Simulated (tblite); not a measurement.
C₆H₁₀N (doublet state).
Atom-mapped SMILES: `[CH2:1]=[C:2]1[CH2:3][C:4]([NH2:5])[C@@H:6]1[CH3:7]` (hydrogens: H8, H9 on C1; H10, H11 on C3; H12, H13 on N5; H14 on C6; H15, H16, H17 on C7)

Cartesian coordinates in Å at the GFN2-xTB level; atoms count from 1:
```xyz
17
C6H10N angstrom
C     -1.4703   -1.6303   -0.8700
C     -0.5013   -0.9293   -0.3222
C      0.5393   -1.2340    0.7287
C      0.9535    0.2105    0.6208
N      2.2757    0.6626    0.6616
C     -0.0230    0.4983   -0.4949
C     -1.0666    1.5850   -0.2387
H     -2.1188   -1.2091   -1.6204
H     -1.6568   -2.6553   -0.5940
H      1.2927   -1.9676    0.4193
H      0.1409   -1.5497    1.6974
H      2.3655    1.6619    0.5375
H      2.7929    0.3292    1.4638
H      0.4453    0.6832   -1.4722
H     -1.5523    1.4193    0.7201
H     -0.5984    2.5673   -0.2289
H     -1.8253    1.5699   -1.0177
```

Level: GFN2-xTB in tblite, geometry and Hessian alike; calculated harmonic values, unscaled, isolated species. Against measured fundamentals such values can be off by several per cent, at times by over 20. One conformer, not necessarily the lowest. Open shells enter through the occupations alone, without spin polarisation, and single modes of such species can be off by tens of per cent.

Harmonic wavenumbers (cm⁻¹): 62.0, 171.7, 187.7, 207.1, 242.4, 280.4, 347.2, 427.7, 502.0, 596.3, 692.4, 747.8, 829.1, 845.9, 888.4, 918.8, 928.9, 977.4, 1012.0, 1055.2, 1067.1, 1111.2, 1158.5, 1184.5, 1205.5, 1248.0, 1281.4, 1397.1, 1403.6, 1417.4, 1442.0, 1495.1, 1497.4, 1501.6, 1782.4, 2839.6, 2875.1, 2925.7, 3021.5, 3031.8, 3037.6, 3091.0, 3112.6, 3401.7, 3453.5.

A = 3962, B = 2339, C = 1605 MHz; mass 96.081 u (most abundant isotopes); point group C1, symmetry number 1; spin multiplicity 2.

**Question.** What is the zero-point energy?

**Answer.** ½Σν̃ = 31452 cm⁻¹ = 376.25 kJ/mol.

**Question.** Give the ideal-gas entropy at 350 K and 1 bar in the rigid-rotor, harmonic-oscillator model (classical rotation).

**Answer.** Translation 169.12, rotation 116.94, vibration 99.63, spin (R ln 2) 5.76: S = 391.5 J/(mol K).

**Question.** And Cp and H(350 K) − H(0)?

**Answer.** Cp = 152.38 J/(mol K), of which vibrations give 119.12 (their classical limit is 45 R = 374.2); H(350 K) − H(0) = 31.24 kJ/mol without the zero-point energy, 19.60 from vibrations.

**Question.** Blend soft modes into free rotors: weight 1/[1 + (100 cm⁻¹/ν̃)⁴] for the oscillator and the rest for a rotor with moment μB/(μ + B), μ = h/(8π²ν), B = 10⁻⁴⁴ kg m². What vibrational entropy results?

**Answer.** 95.06 J/(mol K) in place of 99.63, which changes −T·S at 350 K by +1.60 kJ/mol.

**Question.** Which modes carry the vibrational entropy at 350 K?

**Answer.** 62.0 cm⁻¹: 19.70; 171.7 cm⁻¹: 11.38; 187.7 cm⁻¹: 10.67; 207.1 cm⁻¹: 9.90; 242.4 cm⁻¹: 8.68; 280.4 cm⁻¹: 7.58 J/(mol K); the other 39 give 31.71 together.

**Question.** What must be added to the electronic energy to get the Gibbs energy at 350 K and 1 bar?

**Answer.** ZPE + [H(350 K) − H(0)] − T·S = 376.25 + 31.24 − 137.01 = 270.48 kJ/mol.

**Question.** How do the functions run with temperature in this model?

**Answer.** 
| T (K) | S (J/(mol K)) | Cp (J/(mol K)) | H − H(0) (kJ/mol) | G − H(0) (kJ/mol) | ln q(vib) |
| --- | --- | --- | --- | --- | --- |
| 150 | 297.8 | 80.7 | 8.13 | -36.54 | 1.59 |
| 250 | 346.8 | 114.9 | 17.88 | -68.83 | 3.36 |
| 298.15 | 368.6 | 132.9 | 23.84 | -86.06 | 4.26 |
| 400 | 413.0 | 170.4 | 39.32 | -125.88 | 6.22 |
| 600 | 493.9 | 229.1 | 79.62 | -216.72 | 10.19 |
| 900 | 598.4 | 285.7 | 157.54 | -381.05 | 16.05 |

q(vib) and H(0) count from the zero-point level.

Hindered rotation and anharmonicity are outside this model. Other conformers, if any are populated, would add a mixing term that is left out. The structure is chiral; the term R ln 2 for an equal mix with its mirror image is left out.

The GFN2-xTB harmonic vibrations run behind this (17 atoms in its input) took 0.47 s (wall time) on one thread of Arm Neoverse V1. The host was shared with other jobs, which can slow a run.
